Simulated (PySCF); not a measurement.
# Unknown compound

Molecular formula: C₅H₇FSi. Simulated spectra:

$^{1}$H NMR (600 MHz, computed): δ 7.29 (m, 1H), 6.76 (m, 1H), 6.20 (m, 1H), 5.78 (m, 2H), 4.72 (m, 2H).

$^{13}$C{$^{1}$H} NMR (computed): δ 157.3 (C), 156.2 (CH), 143.5 (CH), 133.1 (CH), 88.6 (CH2).

- σ from GIAO-PBE0/pcSseg-1
- geometry from GFN2-xTB
- run in PySCF 2.14.0 with density-fitted response routines
- averaged over atoms made equivalent by symmetry, fast rotation or ring inversion, a single conformation, no solvent, relativity neglected

Shifts are taken against calculated references (same method and geometry level): $^{1}$H, $^{13}$C vs TMS.

Question: Which of these isomers gave the spectra?
A. C[Si@H]1C=CC(F)=C1
B. C#C[Si@@H]1CC[C@@H]1F
C. C[Si@H]1C=CC=C1F
D. C#C[Si@@H]1CC[C@H]1F
E. FCC1=CC=C[SiH2]1

Answer: E. 

1. The formula gives 3 degrees of unsaturation (1 ring in the answer).
2. 5 carbon signals for 5 carbons: no two carbons are equivalent.
3. Carbon types of the structure: 1 × C, 3 × CH, 1 × CH2, leaving 2 H on heteroatoms.
4. δC 157.3: fully substituted alkene carbon; as expected for a trigonal carbon in a double bond.
5. δC 156.2, 143.5, 133.1: alkene CH; the olefinic region.
6. δC 88.6: allylic sp3 CH2 bonded to F; deshielded by the electronegative neighbour.
7. δH 7.29, 6.76, 6.20: hydrogen on an alkene CH; olefinic region.
8. δH 5.78: hydrogen on an allylic sp3 CH2 bonded to F; its carbon carries F, an electronegative neighbour.

The others: C[Si@H]1C=CC(F)=C1 has carbons computed at 180.8, 150.8, 142.8, 101.9, -5.9, with a different DEPT pattern; C#C[Si@@H]1CC[C@H]1F would give 7 signals for carbon-bound and other non-exchanging H, not 5; C#C[Si@@H]1CC[C@@H]1F would give 7 signals for carbon-bound and other non-exchanging H, not 5; C[Si@H]1C=CC=C1F has carbons computed at 191.1, 153.7, 129.3, 124.8, -7.0, with a different DEPT pattern.

Splittings by $^{19}$F in the carbon and heteronuclear signals aren't shown, as no couplings were computed. Shifts are as computed. Against solution values, carbons near 30 ppm lie about +3 ppm off and those near 130 ppm about +5 ppm. Of 1211 compounds with measured shifts, 218 miss one by over three times the rms of a fit or turn the order of signals round; such compounds aren't used in these exercises. Multiplicities follow the n + 1 count of equivalent neighbours, as no J values were calculated; m marks all less simple cases, F and P coupling included.

Cost: 5 timed runs behind this (PBE0/pcSseg-1 NMR shielding; inputs of 14 atoms) took 20 to 47 s of wall time each (median 33 s), on one thread of Arm Neoverse N1 or Arm Neoverse V1. The hosts were shared with other jobs.
